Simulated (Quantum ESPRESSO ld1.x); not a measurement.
Coulomb parameter of the 4f shell of the gadolinium ion Gd2+ in the model configuration [Xe] 4f6 5d1 6s1, as a second difference U = [E(n + 0.25) + E(n - 0.25) - 2 E(n)] / (0.25)^2 with all orbitals relaxed. "Bare": the charge of the atom changes with n. "Screened": the 6s shell takes up the change at fixed total charge, which measures U(4f,4f) + U(6s,6s) - 2 U(4f,6s). All-electron calculation, Dirac Kohn-Sham, BLYP, spin-unpolarised, spherical densities, point nucleus; open shells are shared between the two j in proportion to 2j + 1. Program: ld1.x of Quantum ESPRESSO 7.5. Estimate both.

Answer. U(bare) = 18.544 eV, U(screened by 6s) = 8.515 eV, against the Slater integral F0(4f,4f) = 30.935 eV with frozen orbitals.

Timing: 5 timed runs behind this took 1 to 1.9 s of wall time each (median 1.4 s), on one thread (processor not recorded).
